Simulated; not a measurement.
One elementary step

Start structure (C2H7AlCl2O, singlet), relaxed at PBE0-D4/def2-TZVP:

Al1  (-0.834, -0.422, 0.347)
C2  (0.024, -1.658, 1.573)
Cl3  (-1.601, -1.226, -1.478)
Cl4  (-1.990, 1.194, 1.103)
H5  (1.387, -0.011, -0.664)
O6  (0.681, 0.576, -0.373)
C7  (0.484, 1.632, -1.337)
H8  (-0.722, -2.311, 2.035)
H9  (0.745, -2.312, 1.072)
H10  (0.542, -1.135, 2.382)
H11  (0.135, 1.214, -2.282)
H12  (1.422, 2.173, -1.462)
H13  (-0.274, 2.286, -0.915)
(Å)

The step: CH₃AlCl₂ ([CH3][Al]([Cl])[Cl]) + CH₄O ([CH3][OH]) → CH₃AlCl₂O ([CH3][O][Al]([Cl])[Cl]) + CH₄; bonds formed: C2–H5; dative contacts that become bonds: Al1–O6; bonds broken: Al1–C2, H5–O6. Computed with an electronic-structure code (basis: def2-TZVPP and def2-QZVPP); correlated methods freeze the cores. Extrapolation: Hartree–Fock as exp(−7.88 √X), correlation as X^−2.97. Energies below are by CCSD(T) at an estimated basis limit (MP2 extrapolated from triple and quadruple zeta, plus CCSD(T) − MP2 in triple zeta).

Task: What are the electronic barrier and the energy of the step, from the start structure to the end structure? (To be estimated.)

Result: By the calculation: Barrier 1.110 eV; step energy -0.212 eV (downhill); reverse barrier, their difference, 1.322 eV. Barrier and step energy count from the start structure, the reverse barrier from the end structure.

The saddle point: One imaginary mode of 1306i cm⁻¹.
| pair | start (Å) | saddle (Å) | end (Å) |
| --- | --- | --- | --- |
| Al1–O6 | 1.95 | 1.81 | 1.67 |
| C2–H5 | 3.09 | 1.45 | 1.09 |
| Al1–C2 | 1.94 | 2.09 | 2.89 |
| H5–O6 | 0.96 | 1.22 | 2.55 |

Zero-point energy (harmonic, PBE0-D4): ZPE is 2.542 eV at the start and 2.406 eV at the saddle, so the barrier goes from 1.110 to 0.974 eV.

The T1 diagnostic stays at or below 0.010.

The step is the kind of ligand exchange by which a precursor binds to a hydroxyl group, or is hydrolysed, in atomic layer deposition of oxides.

Labels in which every atom is bracketed show which atoms are joined, not bond orders.

For scale, one of the runs: CCSD(T)/def2-TZVPP, 317 basis functions, launched by `dft run in.yaml --threads 4 --pin off --events-out ev --progress --plain --max-ram 46080MiB --backend cuda --devices 0, --max-vram 37GiB`. Hardware: 4 CPU threads of an AMD EPYC 7R13 and a share of one NVIDIA H100, shared host. Wall time 7 s; peak host memory 0.86 GiB.
